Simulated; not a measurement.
Abstraction of Cl: GeH2(CH3)Cl + Si(CH3)Cl2 → GeH2(CH3) + Si(CH3)Cl3

Gas-phase species: GeH2(CH3)Cl, singlet; Si(CH3)Cl2, doublet; GeH2(CH3), doublet; Si(CH3)Cl3 (methyltrichlorosilane), singlet. A radical takes Cl: the energy is the difference in strength between the Ge–Cl bond broken and the Si–Cl bond made.

Shapes, held fixed at every level: PBE0-D4/def2-TZVP. Programs: an electronic-structure code. The zero-point and thermal change to 298 K, harmonic and unscaled (PBE0-D4/def2-TZVP), is -2.1 kJ/mol.

```
                level                   kind  ΔH(298 K) (kJ/mol)  less CCSD(T)/def2-TZVPP
        HF/def2-TZVPP           Hartree–Fock               -38.7                     +8.1
     SPW92/def2-TZVPP                    LDA               -43.7                     +3.1
    PBE-D4/def2-TZVPP                    GGA               -40.1                     +6.7
  B3LYP-D4/def2-TZVPP          global hybrid               -43.8                     +3.0
r2SCAN0-D4/def2-TZVPP          global hybrid               -45.8                     +1.0
     CCSD(T)/def2-SVP  coupled cluster or CI               -51.2                     -4.4
        CCSD/def2-SVP  coupled cluster or CI               -51.0                     -4.2
   CCSD(T)/def2-TZVPP  coupled cluster or CI               -46.8                      0.0
```

The highest level, CCSD(T)/def2-TZVPP, gives ΔH(298 K) = -46.8 kJ/mol; the levels span -51.2 to -38.7. The column of differences is taken from that level and isn't an error. No measured value is set beside it here. Open shells run unrestricted. Relativity is left out for Ge. Outer-core shells of Ge are correlated, in sets that cover them unevenly.

Run times: 28 timed runs behind this (inputs of 7 to 8 atoms) took 0.9 s to 1.7 min of wall time each (median 3.7 s), on 2 to 4 threads of Intel Xeon 6975P-C (where recorded). Of these: PBE-D4/def2-TZVPP single point (4 runs), 1.4 to 2.7 s each; B3LYP-D4/def2-TZVPP single point (4 runs), 2.5 to 5.5 s each; r2SCAN0-D4/def2-TZVPP single point (4 runs), 3.3 to 6.5 s each; PBE0-D4/def2-TZVP vibrational analysis (4 runs), 54 s to 1.7 min each. Each time covers all that its run computed. Some hosts were shared, and the program was a development build.
